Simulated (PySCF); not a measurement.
Members of one series of related molecules.

All values: PBE0/pcSseg-1 (PySCF) at GFN2-xTB geometries, gas phase, one conformer each.

(1) Rank by the lowest IAO charge on any atom, highest value first.
A. `O=C(C/C=C\[SiH3])N[SiH3]`
B. `C[SiH2]NC(=O)C/C=C\[SiH3]`
C. `CNC(=O)CCC[SiH3]`
D. `CNC(=O)C/C=C\[SiH3]`
E. `CNC(=S)C/C=C\[SiH3]`

(2) Rank by HOMO energy, highest first.
A. `O=C1CC=C([SiH3])CN1`
B. `C[SiH2]NC(=O)C/C=C\[SiH3]`
C. `CNC(=O)C/C=C\[SiH3]`
D. `CNC(=S)C/C=C\[SiH3]`

(3) Rank by the highest Hirshfeld charge on any atom, lowest value first.
A. `C[SiH2]NC(=O)C/C=C\[SiH3]`
B. `O=C(C/C=C\[SiH3])N[SiH3]`
C. `C(=C/[SiH3])/CC(N)=O`

Answers

(1) E (-0.428 e), D (-0.502 e), C (-0.537 e), A (-0.606 e), B (-0.728 e).

(2) D (-5.98 eV), A (-7.02 eV), C (-7.17 eV), B (-7.36 eV).

(3) C (+0.309 e), B (+0.352 e), A (+0.385 e).

All values together:

| SMILES | change | formula | μ (D) | HOMO (eV) | LUMO (eV) | lowest IAO charge (e) | highest IAO charge (e) | lowest Hirshfeld charge (e) | highest Hirshfeld charge (e) |
| --- | --- | --- | --- | --- | --- | --- | --- | --- | --- |
| CNC(=O)C/C=C\[SiH3] | parent | C5H11NOSi | 3.11 | -7.17 | -0.81 | -0.502 (O) | +0.581 (Si) | -0.292 (O) | +0.308 (Si) |
| CNC(=S)C/C=C\[SiH3] | O replaced by S | C5H11NSSi | 4.68 | -5.98 | -0.97 | -0.428 (C) | +0.584 (Si) | -0.210 (S) | +0.304 (Si) |
| NC(=O)C/C=C\[SiH3] | terminal C group replaced by H | C4H9NOSi | 3.23 | -7.25 | -0.85 | -0.507 (N) | +0.580 (Si) | -0.300 (O) | +0.309 (Si) |
| CN(C)C(=O)C/C=C\[SiH3] | H on N replaced by CH3 | C6H13NOSi | 3.32 | -6.96 | -0.67 | -0.512 (O) | +0.582 (Si) | -0.294 (O) | +0.308 (Si) |
| CCNC(=O)C/C=C\[SiH3] | CH2 inserted into a C-N bond | C6H13NOSi | 3.06 | -7.16 | -0.81 | -0.503 (O) | +0.582 (Si) | -0.292 (O) | +0.308 (Si) |
| CNC(=O)CCC[SiH3] | H2 added to a C-C multiple bond | C5H13NOSi | 2.97 | -7.22 | 0.51 | -0.537 (C) | +0.589 (Si) | -0.294 (O) | +0.311 (Si) |
| C[SiH2]NC(=O)C/C=C\[SiH3] | SiH2 inserted into a C-N bond | C5H13NOSi2 | 2.56 | -7.36 | -0.90 | -0.728 (C) | +0.898 (Si) | -0.270 (O) | +0.385 (Si) |
| O=C(C/C=C\[SiH3])N[SiH3] | C replaced by Si | C4H11NOSi2 | 2.90 | -7.47 | -0.96 | -0.606 (N) | +0.753 (Si) | -0.267 (O) | +0.352 (Si) |
| O=C1CC=C([SiH3])CN1 | ring closed by a new C-C bond | C5H9NOSi | 3.59 | -7.02 | -0.50 | -0.506 (O) | +0.601 (Si) | -0.312 (O) | +0.310 (Si) |

Conformers: `[CH3:1][NH:2][C:3](=[O:4])[CH2:5]/[CH:6]=[CH:7]\[SiH3:8]` with C1–N2–C3–O4 2°, N2–C3–C5–C6 66°, C3–C5–C6–C7 -108°; `[CH3:1][NH:2][C:3](=[S:4])[CH2:5]/[CH:6]=[CH:7]\[SiH3:8]` with C1–N2–C3–S4 -1°, N2–C3–C5–C6 -78°, C3–C5–C6–C7 -107°; `[NH2:1][C:2](=[O:3])[CH2:4]/[CH:5]=[CH:6]\[SiH3:7]` with H–N1–C2–O3 2° and 177°, N1–C2–C4–C5 62°, C2–C4–C5–C6 -110°; `[CH3:1][N:2]([CH3:3])[C:4](=[O:5])[CH2:6]/[CH:7]=[CH:8]\[SiH3:9]` with C1–N2–C4–O5 5°, N2–C4–C6–C7 -75°, C4–C6–C7–C8 141°; `[CH3:1][CH2:2][NH:3][C:4](=[O:5])[CH2:6]/[CH:7]=[CH:8]\[SiH3:9]` with C1–C2–N3–C4 116°, C2–N3–C4–O5 6°, N3–C4–C6–C7 70°, C4–C6–C7–C8 -110°; `[CH3:1][NH:2][C:3](=[O:4])[CH2:5][CH2:6][CH2:7][SiH3:8]` with C1–N2–C3–O4 -2°, N2–C3–C5–C6 -106°, C3–C5–C6–C7 64°, C5–C6–C7–Si8 64°; `[CH3:1][SiH2:2][NH:3][C:4](=[O:5])[CH2:6]/[CH:7]=[CH:8]\[SiH3:9]` with C1–Si2–N3–C4 66°, Si2–N3–C4–O5 1°, N3–C4–C6–C7 73°, C4–C6–C7–C8 -106°; `[O:1]=[C:2]([CH2:3]/[CH:4]=[CH:5]\[SiH3:6])[NH:7][SiH3:8]` with O1–C2–C3–C4 -126°, C2–C3–C4–C5 -106°, O1–C2–N7–Si8 0°; `[O:1]=[C:2]1[CH2:3][CH:4]=[C:5]([SiH3:6])[CH2:7][NH:8]1` with O1–C2–C3–C4 -141°, C2–C3–C4–C5 -39°, C4–C5–C7–N8 36°, C5–C7–N8–C2 -35°.

Problem. Give the shifts from the parent, `CNC(=O)C/C=C\[SiH3]`.

Solution. 
```json
{"SMILES": "CNC(=S)C/C=C\\[SiH3]", "change in μ (D)": "+1.57", "change in HOMO (eV)": "+1.19", "change in LUMO (eV)": "-0.16"}
{"SMILES": "NC(=O)C/C=C\\[SiH3]", "change in μ (D)": "+0.12", "change in HOMO (eV)": "-0.08", "change in LUMO (eV)": "-0.04"}
{"SMILES": "CN(C)C(=O)C/C=C\\[SiH3]", "change in μ (D)": "+0.21", "change in HOMO (eV)": "+0.21", "change in LUMO (eV)": "+0.14"}
{"SMILES": "CCNC(=O)C/C=C\\[SiH3]", "change in μ (D)": "-0.05", "change in HOMO (eV)": "+0.01", "change in LUMO (eV)": "0.00"}
{"SMILES": "CNC(=O)CCC[SiH3]", "change in μ (D)": "-0.14", "change in HOMO (eV)": "-0.05", "change in LUMO (eV)": "+1.32"}
{"SMILES": "C[SiH2]NC(=O)C/C=C\\[SiH3]", "change in μ (D)": "-0.55", "change in HOMO (eV)": "-0.19", "change in LUMO (eV)": "-0.09"}
{"SMILES": "O=C(C/C=C\\[SiH3])N[SiH3]", "change in μ (D)": "-0.21", "change in HOMO (eV)": "-0.30", "change in LUMO (eV)": "-0.15"}
{"SMILES": "O=C1CC=C([SiH3])CN1", "change in μ (D)": "+0.48", "change in HOMO (eV)": "+0.15", "change in LUMO (eV)": "+0.31"}
```

Cost: 9 timed runs behind this (PBE0/pcSseg-1 NMR shielding; inputs of 16 to 22 atoms) needed 25 to 92 s of wall time each (median 52 s), on one thread of Arm Neoverse N1 or Arm Neoverse V1. The hosts were shared with other jobs, which can slow a run.
